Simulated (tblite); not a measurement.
Compound: C7H13GaO.
SMILES with atom numbers: `[CH2:1]=[C:2]([GaH2:3])[O:4][CH2:5][CH:6]1[CH2:7][CH2:8][CH2:9]1` (hydrogens: H10, H11 on C1; H12, H13 on Ga3; H14, H15 on C5; H16 on C6; H17, H18 on C7; H19, H20 on C8; H21, H22 on C9)

Computed with GFN2-xTB (tblite), gas phase: L-BFGS steps from a force-field or distance-geometry start until the largest atomic force falls under 0.01 eV/Å.

Step 28: E = -729.2672 eV
```
atom  x, y, z in Å  |  force x, y, z in eV/Å
C1      3.0735    1.1870    0.1165    0.015  -0.030  -0.040
C2      2.4948   -0.0093    0.1908   -0.094   0.076   0.016
Ga3     3.3153   -1.7471   -0.3522    0.077   0.053  -0.069
O4      1.1606   -0.3187    0.2622   -0.038   0.026  -0.126
C5      0.2126    0.7422    0.1065    0.008  -0.203   0.055
C6     -1.1821    0.3029    0.5465    0.040   0.037   0.051
C7     -1.7373   -1.0531    0.0706    0.033   0.087   0.080
C8     -3.0863   -0.3675   -0.1929    0.056   0.063  -0.081
C9     -2.3838    0.9959   -0.1340    0.230  -0.052   0.051
H10     2.5735    2.1460    0.1170    0.039  -0.061   0.059
H11     4.1567    1.1949    0.1020   -0.063   0.101  -0.081
H12     2.6388   -3.1415   -0.1077   -0.060  -0.013   0.003
H13     4.6188   -1.6852   -1.2978   -0.113  -0.081   0.169
H14     0.1987    1.0266   -0.9551    0.029   0.072   0.026
H15     0.5384    1.5964    0.7109   -0.076   0.043  -0.058
H16    -1.2576    0.3647    1.6325    0.038   0.052   0.041
H17    -1.2354   -1.4080   -0.8282   -0.107   0.027  -0.013
H18    -1.7439   -1.8462    0.8129    0.061  -0.044  -0.006
H19    -3.7974   -0.4845    0.6194    0.024  -0.119   0.088
H20    -3.5784   -0.6224   -1.1229   -0.075   0.005  -0.174
H21    -2.8717    1.7917    0.4308    0.034  -0.095  -0.099
H22    -2.1183    1.3548   -1.1297   -0.060   0.058   0.107
```

Step 29: E = -729.2760 eV
```
atom  x, y, z in Å  |  force x, y, z in eV/Å
C1      3.0683    1.1854    0.1085    0.032   0.024  -0.024
C2      2.4941   -0.0119    0.1896   -0.106   0.093  -0.025
Ga3     3.3184   -1.7426   -0.3504   -0.012  -0.041  -0.018
O4      1.1607   -0.3277    0.2362   -0.050   0.067  -0.032
C5      0.2127    0.7363    0.1074    0.011  -0.111  -0.010
C6     -1.1817    0.3013    0.5541    0.098  -0.001   0.025
C7     -1.7331   -1.0545    0.0729    0.013   0.087   0.047
C8     -3.0811   -0.3704   -0.1977    0.007   0.095  -0.040
C9     -2.3818    0.9942   -0.1289    0.229  -0.031   0.067
H10     2.5709    2.1451    0.0935   -0.001  -0.054   0.063
H11     4.1505    1.1998    0.1090   -0.023   0.078  -0.077
H12     2.6072   -3.1250   -0.1037   -0.016   0.022  -0.018
H13     4.6228   -1.6882   -1.2783   -0.061  -0.090   0.128
H14     0.1919    1.0345   -0.9510    0.004   0.057   0.027
H15     0.5453    1.5901    0.7116   -0.062  -0.030  -0.041
H16    -1.2520    0.3622    1.6416    0.022   0.050  -0.004
H17    -1.2321   -1.3995   -0.8312   -0.083  -0.003   0.047
H18    -1.7411   -1.8493    0.8149    0.064  -0.027  -0.065
H19    -3.7921   -0.4888    0.6149    0.000  -0.127   0.062
H20    -3.5721   -0.6196   -1.1317   -0.042  -0.001  -0.117
H21    -2.8713    1.7877    0.4382    0.021  -0.108  -0.099
H22    -2.1147    1.3605   -1.1213   -0.046   0.050   0.104
```

**Question.** Estimate the geometry and energy of step 30. (The exact step hangs on the optimiser's Hessian estimate; all steps are aligned on step 29, rigid shifts and turns removed.)

**Answer.** E = -729.2820 eV, largest force 0.137 eV/Å
```
atom  x, y, z in Å  |  force x, y, z in eV/Å
C1      3.0663    1.1855    0.1025    0.020   0.051  -0.008
C2      2.4928   -0.0115    0.1893   -0.062   0.066  -0.064
Ga3     3.3193   -1.7402   -0.3498   -0.097  -0.087   0.037
O4      1.1607   -0.3320    0.2191   -0.030   0.068   0.036
C5      0.2134    0.7313    0.1079    0.006   0.011  -0.059
C6     -1.1794    0.2998    0.5590    0.099  -0.036   0.009
C7     -1.7306   -1.0545    0.0754   -0.011   0.043   0.003
C8     -3.0782   -0.3710   -0.2018   -0.024   0.070   0.009
C9     -2.3768    0.9925   -0.1244    0.128  -0.011   0.047
H10     2.5697    2.1447    0.0781   -0.030  -0.032   0.064
H11     4.1477    1.2055    0.1134    0.001   0.054  -0.074
H12     2.5881   -3.1166   -0.1032    0.010   0.050  -0.030
H13     4.6234   -1.6931   -1.2627   -0.004  -0.091   0.086
H14     0.1889    1.0415   -0.9473   -0.020   0.037   0.013
H15     0.5472    1.5863    0.7115   -0.037  -0.076  -0.019
H16    -1.2478    0.3620    1.6468    0.020   0.042  -0.017
H17    -1.2331   -1.3961   -0.8317   -0.044  -0.017   0.065
H18    -1.7388   -1.8517    0.8158    0.053  -0.010  -0.091
H19    -3.7886   -0.4949    0.6125    0.001  -0.103   0.008
H20    -3.5695   -0.6171   -1.1397    0.014   0.013  -0.027
H21    -2.8702    1.7829    0.4415    0.008  -0.084  -0.055
H22    -2.1147    1.3662   -1.1141   -0.002   0.042   0.066
```

The energy changes by -0.0060 eV. The first-order estimate −F·Δx gives -0.0087 eV and the mean of the old and new forces, exact on a quadratic surface, -0.0060 eV. The step makes an angle of 68° with the force vector and moves no atom by more than 0.021 Å.

What follows is the cost of the whole relaxation. Hardware: an Arm Neoverse N1 with one thread, shared host with 64 logical CPUs at a one-minute load of 61. Cost: 2.4 s of wall time.
